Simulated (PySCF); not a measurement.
Run record: core-ionisation job, `C/C=C\CCNC(C)=O`.

Method: delta-SCF UKS SCAN, pcX-2 on the ionised atom, pcseg-1 elsewhere, spin-free X2C (PySCF 2.14.0). Geometry: PBE0-D3(BJ)/def2-SVP. A driver script takes a list of jobs; this job's settings line and coordinates (Å) are shown.

Input:
```
{"job": {"kind": "xps"}, "charge": 0, "multiplicity": 1}
C     -3.576037    -0.194144    -0.418496
C     -2.470629    -1.197813    -0.394317
C     -1.321138    -1.123564     0.290042
C     -0.867122     0.002939     1.169481
C      0.067096     0.984499     0.452791
N      1.228658     0.357798    -0.126091
C      2.450681     0.391749     0.478520
C      3.536061    -0.369959    -0.251176
O      2.652580     0.994949     1.513821
H     -4.534347    -0.656741    -0.129543
H     -3.720298     0.205676    -1.436512
H     -3.394787     0.657504     0.251640
H     -2.633355    -2.092816    -1.007406
H     -0.618684    -1.958845     0.184000
H     -0.331791    -0.404052     2.042932
H     -1.726497     0.569580     1.561214
H     -0.489623     1.515127    -0.337706
H      0.442227     1.730473     1.167832
H      1.109413    -0.201437    -0.960101
H      4.468276    -0.282672     0.317989
H      3.687715     0.037684    -1.262553
H      3.270934    -1.433864    -0.352880
```

Question: What does the run print?

Answer: 
```
ground state, core basis on atom 0 (C), 222 functions
  cycle   1  E = -404.28167969  |g| = 8.96e-01
  cycle   2  E = -403.55298987  |g| = 2.02e+00
  cycle   3  E = -404.42404553  |g| = 4.20e-01
  cycle   4  E = -404.46496707  |g| = 9.66e-02
  cycle   5  E = -404.46647384  |g| = 5.26e-02
  cycle   6  E = -404.46710255  |g| = 1.53e-02
  cycle   7  E = -404.46715497  |g| = 6.35e-03
  cycle   8  E = -404.46716536  |g| = 1.61e-03
  cycle   9  E = -404.46716549  |g| = 4.43e-04
  E(ground) = -404.49163816 Eh
hole in C 1s of atom 0
  cycle   1  E = -393.21942329  |g| = 1.50e+00
  cycle   2  E = -385.77061148  |g| = 3.14e+00
  cycle   3  E = -392.93466610  |g| = 1.20e+00
  cycle   4  E = -393.71704501  |g| = 3.61e-01
  cycle   5  E = -393.73716264  |g| = 3.08e-01
  cycle   6  E = -393.77321466  |g| = 1.24e-01
  cycle   7  E = -393.77926436  |g| = 3.47e-02
  cycle   8  E = -393.77978291  |g| = 1.55e-02
  cycle   9  E = -393.77990176  |g| = 5.57e-03
  cycle  10  E = -393.77992237  |g| = 1.63e-03
  cycle  11  E = -393.77992736  |g| = 1.04e-03
  cycle  12  E = -393.77993308  |g| = 9.00e-04
  cycle  13  E = -393.77993520  |g| = 6.23e-04
  cycle  14  E = -393.77993836  |g| = 4.35e-04
  E(ion) = -393.80327030 Eh   <S^2> = 0.7689   hole on atom = 1.000   binding energy = 290.845 eV
ground state, core basis on atom 1 (C), 222 functions
  cycle   1  E = -404.46942200  |g| = 5.95e-02
  cycle   2  E = -404.46924019  |g| = 3.53e-02
  cycle   3  E = -404.46922492  |g| = 3.55e-02
  cycle   4  E = -404.46952305  |g| = 9.83e-03
  cycle   5  E = -404.46955046  |g| = 1.17e-03
  cycle   6  E = -404.46955057  |g| = 3.14e-04
  E(ground) = -404.49414864 Eh
hole in C 1s of atom 1
  cycle   1  E = -393.21789244  |g| = 1.51e+00
  cycle   2  E = -388.95429230  |g| = 2.75e+00
  cycle   3  E = -393.17161780  |g| = 1.12e+00
  cycle   4  E = -393.68284710  |g| = 5.03e-01
  cycle   5  E = -393.74622953  |g| = 3.50e-01
  cycle   6  E = -393.79846190  |g| = 1.07e-01
  cycle   7  E = -393.80293151  |g| = 3.32e-02
  cycle   8  E = -393.80355139  |g| = 1.39e-02
  cycle   9  E = -393.80367461  |g| = 6.19e-03
  cycle  10  E = -393.80370536  |g| = 3.29e-03
  cycle  11  E = -393.80371901  |g| = 2.11e-03
  cycle  12  E = -393.80372750  |g| = 9.98e-04
  cycle  13  E = -393.80372787  |g| = 6.28e-04
  cycle  14  E = -393.80372844  |g| = 2.16e-04
  E(ion) = -393.82718523 Eh   <S^2> = 0.7984   hole on atom = 1.000   binding energy = 290.263 eV
ground state, core basis on atom 2 (C), 222 functions
  cycle   1  E = -404.46909496  |g| = 6.19e-02
  cycle   2  E = -404.46844763  |g| = 5.72e-02
  cycle   3  E = -404.46886565  |g| = 4.03e-02
  cycle   4  E = -404.46929180  |g| = 7.01e-03
  cycle   5  E = -404.46930449  |g| = 1.41e-03
  cycle   6  E = -404.46930407  |g| = 5.42e-04
  cycle   7  E = -404.46930249  |g| = 1.51e-04
  E(ground) = -404.49403219 Eh
hole in C 1s of atom 2
  cycle   1  E = -393.22317521  |g| = 1.51e+00
  cycle   2  E = -390.37579385  |g| = 2.46e+00
  cycle   3  E = -393.17453421  |g| = 1.12e+00
  cycle   4  E = -393.73365947  |g| = 4.06e-01
  cycle   5  E = -393.77173771  |g| = 2.81e-01
  cycle   6  E = -393.80228626  |g| = 1.01e-01
  cycle   7  E = -393.80665989  |g| = 2.93e-02
  cycle   8  E = -393.80715083  |g| = 1.02e-02
  cycle   9  E = -393.80723586  |g| = 4.68e-03
  cycle  10  E = -393.80726927  |g| = 3.00e-03
  cycle  11  E = -393.80728666  |g| = 1.60e-03
  cycle  12  E = -393.80729263  |g| = 5.21e-04
  cycle  13  E = -393.80729337  |g| = 2.91e-04
  E(ion) = -393.83077936 Eh   <S^2> = 0.7994   hole on atom = 1.000   binding energy = 290.162 eV
ground state, core basis on atom 3 (C), 222 functions
  cycle   1  E = -404.46763921  |g| = 5.98e-02
  cycle   2  E = -404.46733837  |g| = 4.06e-02
  cycle   3  E = -404.46734628  |g| = 3.96e-02
  cycle   4  E = -404.46775195  |g| = 9.40e-03
  cycle   5  E = -404.46777297  |g| = 1.75e-03
  cycle   6  E = -404.46777605  |g| = 3.45e-04
  E(ground) = -404.49246449 Eh
hole in C 1s of atom 3
  cycle   1  E = -393.21863901  |g| = 1.51e+00
  cycle   2  E = -391.96626679  |g| = 2.15e+00
  cycle   3  E = -393.65190671  |g| = 5.33e-01
  cycle   4  E = -393.67431238  |g| = 4.99e-01
  cycle   5  E = -393.78103306  |g| = 1.50e-01
  cycle   6  E = -393.78865320  |g| = 6.60e-02
  cycle   7  E = -393.79039932  |g| = 2.28e-02
  cycle   8  E = -393.79065798  |g| = 7.13e-03
  cycle   9  E = -393.79069103  |g| = 2.94e-03
  cycle  10  E = -393.79069941  |g| = 1.89e-03
  cycle  11  E = -393.79070695  |g| = 1.15e-03
  cycle  12  E = -393.79071151  |g| = 8.94e-04
  cycle  13  E = -393.79071487  |g| = 6.55e-04
  cycle  14  E = -393.79071830  |g| = 3.45e-04
  E(ion) = -393.81391402 Eh   <S^2> = 0.7710   hole on atom = 1.000   binding energy = 290.578 eV
ground state, core basis on atom 4 (C), 222 functions
  cycle   1  E = -404.46827496  |g| = 5.82e-02
  cycle   2  E = -404.46823694  |g| = 2.24e-02
  cycle   3  E = -404.46822682  |g| = 2.37e-02
  cycle   4  E = -404.46833603  |g| = 9.43e-03
  cycle   5  E = -404.46835462  |g| = 6.14e-04
  cycle   6  E = -404.46835439  |g| = 2.33e-04
  E(ground) = -404.49288263 Eh
hole in C 1s of atom 4
  cycle   1  E = -393.18964234  |g| = 1.51e+00
  cycle   2  E = -391.40669462  |g| = 2.42e+00
  cycle   3  E = -393.51130481  |g| = 7.28e-01
  cycle   4  E = -393.58493551  |g| = 6.47e-01
  cycle   5  E = -393.74334636  |g| = 1.87e-01
  cycle   6  E = -393.75656438  |g| = 7.06e-02
  cycle   7  E = -393.75840636  |g| = 2.50e-02
  cycle   8  E = -393.75868183  |g| = 1.07e-02
  cycle   9  E = -393.75874290  |g| = 4.56e-03
  cycle  10  E = -393.75875430  |g| = 1.66e-03
  cycle  11  E = -393.75875825  |g| = 8.03e-04
  cycle  12  E = -393.75876049  |g| = 4.98e-04
  E(ion) = -393.78135154 Eh   <S^2> = 0.7706   hole on atom = 1.000   binding energy = 291.476 eV
ground state, core basis on atom 5 (N), 222 functions
  cycle   1  E = -404.48011410  |g| = 7.54e-02
  cycle   2  E = -404.47999688  |g| = 3.30e-02
  cycle   3  E = -404.47991433  |g| = 3.84e-02
  cycle   4  E = -404.48019778  |g| = 1.12e-02
  cycle   5  E = -404.48022303  |g| = 1.50e-03
  cycle   6  E = -404.48022301  |g| = 3.03e-04
  E(ground) = -404.50323052 Eh
hole in N 1s of atom 5
  cycle   1  E = -388.87139746  |g| = 1.87e+00
  cycle   2  E = -386.15912366  |g| = 2.93e+00
  cycle   3  E = -389.24265430  |g| = 8.45e-01
  cycle   4  E = -389.33615471  |g| = 7.78e-01
  cycle   5  E = -389.55974904  |g| = 2.11e-01
  cycle   6  E = -389.57940907  |g| = 6.27e-02
  cycle   7  E = -389.58130297  |g| = 1.50e-02
  cycle   8  E = -389.58135717  |g| = 1.09e-02
  cycle   9  E = -389.58142095  |g| = 2.98e-03
  cycle  10  E = -389.58142454  |g| = 1.07e-03
  cycle  11  E = -389.58142660  |g| = 3.99e-04
  E(ion) = -389.60244333 Eh   <S^2> = 0.7650   hole on atom = 1.000   binding energy = 405.471 eV
ground state, core basis on atom 6 (C), 222 functions
  cycle   1  E = -404.47374010  |g| = 5.76e-02
  cycle   2  E = -404.47373283  |g| = 1.65e-02
  cycle   3  E = -404.47370475  |g| = 1.98e-02
  cycle   4  E = -404.47378840  |g| = 6.29e-03
  cycle   5  E = -404.47379649  |g| = 9.38e-04
  cycle   6  E = -404.47379733  |g| = 3.33e-04
  E(ground) = -404.49844061 Eh
hole in C 1s of atom 6
  cycle   1  E = -393.13561959  |g| = 1.51e+00
  cycle   2  E = -390.74284071  |g| = 2.47e+00
  cycle   3  E = -393.40298688  |g| = 7.12e-01
  cycle   4  E = -393.54424583  |g| = 5.66e-01
  cycle   5  E = -393.59253552  |g| = 4.66e-01
  cycle   6  E = -393.68795077  |g| = 1.12e-01
  cycle   7  E = -393.69401445  |g| = 3.31e-02
  cycle   8  E = -393.69448143  |g| = 1.35e-02
  cycle   9  E = -393.69457877  |g| = 5.74e-03
  cycle  10  E = -393.69460244  |g| = 3.43e-03
  cycle  11  E = -393.69461773  |g| = 2.70e-03
  cycle  12  E = -393.69463056  |g| = 1.59e-03
  cycle  13  E = -393.69464154  |g| = 7.56e-04
  cycle  14  E = -393.69464403  |g| = 6.49e-04
  cycle  15  E = -393.69464332  |g| = 2.41e-04
  E(ion) = -393.71806918 Eh   <S^2> = 0.8118   hole on atom = 1.000   binding energy = 293.349 eV
ground state, core basis on atom 7 (C), 222 functions
  cycle   1  E = -404.46720919  |g| = 6.06e-02
  cycle   2  E = -404.46695207  |g| = 4.41e-02
  cycle   3  E = -404.46692818  |g| = 4.55e-02
  cycle   4  E = -404.46730224  |g| = 1.26e-02
  cycle   5  E = -404.46734029  |g| = 1.03e-03
  cycle   6  E = -404.46734028  |g| = 3.56e-04
  E(ground) = -404.49233274 Eh
hole in C 1s of atom 7
  cycle   1  E = -393.21765299  |g| = 1.50e+00
  cycle   2  E = -390.54570862  |g| = 2.38e+00
  cycle   3  E = -393.51455428  |g| = 7.03e-01
  cycle   4  E = -393.68904869  |g| = 4.56e-01
  cycle   5  E = -393.74081784  |g| = 2.79e-01
  cycle   6  E = -393.77147317  |g| = 9.19e-02
  cycle   7  E = -393.77484862  |g| = 3.14e-02
  cycle   8  E = -393.77529211  |g| = 1.18e-02
  cycle   9  E = -393.77535009  |g| = 6.25e-03
  cycle  10  E = -393.77537088  |g| = 1.44e-03
  cycle  11  E = -393.77537319  |g| = 7.45e-04
  cycle  12  E = -393.77537357  |g| = 2.76e-04
  E(ion) = -393.79978500 Eh   <S^2> = 0.7674   hole on atom = 1.000   binding energy = 290.959 eV
ground state, core basis on atom 8 (O), 222 functions
  cycle   1  E = -404.49591605  |g| = 9.91e-02
  cycle   2  E = -404.49425036  |g| = 1.03e-01
  cycle   3  E = -404.49502619  |g| = 7.98e-02
  cycle   4  E = -404.49622365  |g| = 8.91e-03
  cycle   5  E = -404.49624349  |g| = 1.79e-03
  cycle   6  E = -404.49624315  |g| = 7.67e-04
  cycle   7  E = -404.49624370  |g| = 1.43e-04
  E(ground) = -404.51835955 Eh
hole in O 1s of atom 8
  cycle   1  E = -383.93763836  |g| = 2.22e+00
  cycle   2  E = -382.37780425  |g| = 2.39e+00
  cycle   3  E = -383.21070083  |g| = 1.57e+00
  cycle   4  E = -384.68946348  |g| = 4.47e-01
  cycle   5  E = -384.62438532  |g| = 5.52e-01
  cycle   6  E = -384.77221351  |g| = 8.23e-02
  cycle   7  E = -384.77533315  |g| = 2.06e-02
  cycle   8  E = -384.77542134  |g| = 1.72e-02
  cycle   9  E = -384.77557949  |g| = 4.30e-03
  cycle  10  E = -384.77559487  |g| = 2.30e-03
  cycle  11  E = -384.77560296  |g| = 1.28e-03
  cycle  12  E = -384.77560844  |g| = 7.80e-04
  cycle  13  E = -384.77561024  |g| = 4.40e-04
  E(ion) = -384.79944944 Eh   <S^2> = 0.7666   hole on atom = 1.000   binding energy = 536.579 eV
```

Cycles run on a coarse grid; E(ground) and E(ion) are re-evaluated on a finer one, so they differ from the last cycle. The program numbers atoms from 0.

Question: How does the 1s binding energy of C1 follow from the two total energies?

Answer: E(ion) − E(ground) = -393.80327030 − (-404.49163816) = 10.688368 Eh, times 27.211386 eV gives 290.85 eV.

In short: C1s of C1 290.85 eV; C1s of C2 290.26 eV; C1s of C3 290.16 eV; C1s of C4 290.58 eV; C1s of C5 291.48 eV; N1s of N6 405.47 eV; C1s of C7 293.35 eV; C1s of C8 290.96 eV.

Isolated species at its PBE0-D3(BJ)/def2-SVP geometry (one conformer only).

Hardware: one thread, Arm Neoverse V1, on a shared host. Cost: 4.0 min wall.
Labels such as C1 count atoms from 1, the log's own numbers from 0.
